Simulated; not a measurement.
Problem. The table gives one normalised radial function P(r) = r R(r) of Po in [Xe] 4f14 5d10 6s1.5 6p4 7p0.5 (r in bohr). Method: scalar-relativistic Kohn-Sham, PBEsol, spin-unpolarised, spherical densities, point nucleus; computed with a radial shooting solver on a logarithmic mesh with Libxc functionals.

| r | P |
|---|---|
| 0.002908 | 0.0059 |
| 0.004135 | 0.0102 |
| 0.00588 | 0.0176 |
| 0.008361 | 0.0295 |
| 0.01189 | 0.0474 |
| 0.0169 | 0.0710 |
| 0.02404 | 0.0953 |
| 0.03418 | 0.1053 |
| 0.0486 | 0.0763 |
| 0.0691 | -0.0090 |
| 0.09825 | -0.1167 |
| 0.1397 | -0.1352 |
| 0.1971 | 0.0156 |
| 0.2802 | 0.1991 |
| 0.3984 | 0.1120 |
| 0.5665 | -0.2120 |
| 0.8056 | -0.3095 |
| 1.145 | 0.0520 |
| 1.629 | 0.5245 |
| 2.316 | 0.6938 |
| 3.293 | 0.5157 |
| 4.682 | 0.2315 |
| 6.658 | 0.0597 |
| 9.467 | 0.0082 |
| 13.46 | 0.0005 |
| 19.14 | 0.0000 |
| 27.22 | 0.0000 |
| 38.7 | 0.0000 |

Which n and l does it have? It may be an empty orbital.

Solution. n = 6, l = 1: the number of nodes gives n - l - 1 = 4, the rise at small r (about r^(l+1), flatter next to the nucleus through relativity) gives l, and the extent must fit the shell. The curve is that of 6p. 6p: eigenvalue -8.172 eV, 4 radial nodes at r = 0.0671, 0.192, 0.454, 1.10 bohr, <r> = 2.68 bohr, 90 % of the charge inside 3.98 bohr.

Cost: the calculation behind this took 0.27 s (wall time) on one thread (processor not recorded).
